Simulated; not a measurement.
# Cost against result

Saddle point of C2H7AlClN, singlet (C₂H₇AlClN ([CH3][NH][Al]([CH3])[Cl]) → CH₃AlClN ([CH3][N][Al][Cl]) + CH₄; bonds formed: C2–H5; bonds broken: Al1–C2, N3–H5), PBE0-D4/def2-TZVP structure:

Al1  (0.569, -0.026, 1.070)
C2  (1.197, 1.454, -0.381)
N3  (-0.590, -0.620, 0.019)
C4  (-1.642, -1.525, -0.297)
H5  (0.281, 0.601, -0.538)
Cl6  (1.740, 0.195, 2.790)
H7  (2.245, 1.142, -0.372)
H8  (1.050, 2.302, 0.294)
H9  (0.999, 1.829, -1.389)
H10  (-2.588, -0.996, -0.479)
H11  (-1.419, -2.096, -1.208)
H12  (-1.842, -2.261, 0.492)
(Å)

Barriers are electronic and count from the start structure reached by relaxing down the imaginary mode.

Computed with an electronic-structure code (basis: as named in each row); correlated methods freeze the cores. B3LYP uses VWN-RPA correlation. Extrapolation: Hartree–Fock as exp(−7.88 √X), correlation as X^−2.97.

Times are rough, for one single point on 8 threads of a shared host (Arm Neoverse V1).

The estimate by CCSD(T) at an estimated basis limit (MP2 extrapolated from triple and quadruple zeta, plus CCSD(T) − MP2 in triple zeta) is 76.37 kcal/mol.

```csv
method,basis,time (s),barrier (kcal/mol),method less estimate
HF,STO-3G,under 1,155.34,78.97
PBE-D4,STO-3G,under 1,103.38,27.01
SPW92,def2-SVP,under 1,63.62,-12.75
B3LYP-D4,6-31G,under 1,82.64,6.28
PBE-D4,def2-SVP,under 1,67.03,-9.34
PBE0-D4,def2-SVP,under 1,74.59,-1.78
SPW92,def2-TZVPP,1,63.48,-12.89
PBE-D4,def2-TZVPP,2,66.89,-9.47
BLYP-D4,def2-TZVPP,2,69.55,-6.81
BHLYP-D4,def2-TZVPP,2,82.78,6.41
B3LYP-D4,def2-TZVPP,2,74.97,-1.40
PBE0-D4,def2-TZVPP,2,73.80,-2.56
CAM-B3LYP-D4,def2-TZVPP,2,78.22,1.85
wB97M-V,def2-SVP,3,78.33,1.96
r2SCAN-D4,def2-TZVPP,3,71.33,-5.04
r2SCAN0-D4,def2-TZVPP,4,76.25,-0.11
CCSD(T),def2-SVP,4,78.48,2.11
B2PLYP,def2-TZVPP,4,74.77,-1.59
PBE-QIDH,def2-TZVPP,4,76.60,0.23
RPA on PBE,def2-TZVPP,4,75.42,-0.94
wB97X-V,def2-TZVPP,6,79.14,2.77
B97M-V,def2-TZVPP,6,75.45,-0.91
wB97M-V,def2-TZVPP,6,77.51,1.14
MP2,def2-QZVPP,16,73.69,-2.68
CCSD(T),def2-TZVPP,120,76.48,0.12
```

All methods are single points on the PBE0-D4 structures.

T1 diagnostic: at most 0.018.

Labels in which every atom is bracketed show which atoms are joined, not bond orders.
